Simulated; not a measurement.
Kinetic energies: the exact non-interacting value of the Kohn-Sham orbitals and orbital-free approximations, in hartree. Species: P [Ne] 3s2 3p3; Pb2+ [Hg]; Xe3+ [Kr] 4d10 5s2 5p3; Rf4+ [Rn] 5f14. Calculated with a radial shooting solver on a logarithmic mesh with Libxc functionals: non-relativistic Kohn-Sham, PBE, spin-polarised, spherical densities, point nucleus. Every spin shell is full or empty, so the densities are truly spherical. Functionals are evaluated on that one density, not self-consistently.

functional            P     Pb2+     Xe3+     Rf4+
exact           340.654  19522.5  7229.39  34333.0
Thomas-Fermi     315.55    18629   6854.2    32881
von Weizsacker   210.94   6854.4   2931.3    11124
TF + vW          526.49    25484   9785.5    44005
TF + vW/5        357.74    20000   7440.4    35106
LC94             341.32    19528   7233.4    34348
APBEK            341.76    19532   7236.9    34353
revAPBEK         343.03    19559   7249.2    34394
Thakkar          340.67    19370   7185.2    34045
LKT              447.59    22601   8576.4    39288
PG1              427.44    21922   8286.2    38186
DePristo-Kress   340.91    19485   7220.9    34267

Cost: 4 timed runs behind this needed 0.12 to 0.31 s of wall time each, on one thread (processor not recorded).
